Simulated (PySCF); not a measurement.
Calculation: PBE-D3(BJ)/def2-TZVP // CAM-B3LYP-D3(BJ)/def2-TZVP run with PySCF. Isolated molecules, 0 K electronic values unless said otherwise. One relaxed conformer stands for a flexible species; it need not be the lowest. Delta-SCF ions had no search for a lower state. Excitations are Tamm–Dancoff values on a coarser integration grid. The basis has no diffuse functions, so Rydberg states are missing or too high.

Reference species (SMILES): `BN=C=C` (neutral, multiplicity 1).

```yaml
S1–T1 gap (TDA): 1.35 eV
vertical ionisation energy (Delta-SCF): 9.18 eV
```

Changed species: `B=NC=C`.

### Question
Give the shifts of the S1–T1 gap (TDA) and vertical ionisation energy (Delta-SCF).

### Answer
the S1–T1 gap (TDA) goes up by 0.48 eV, to 1.83 eV; the vertical ionisation energy (Delta-SCF) drops by 0.12 eV, to 9.06 eV.
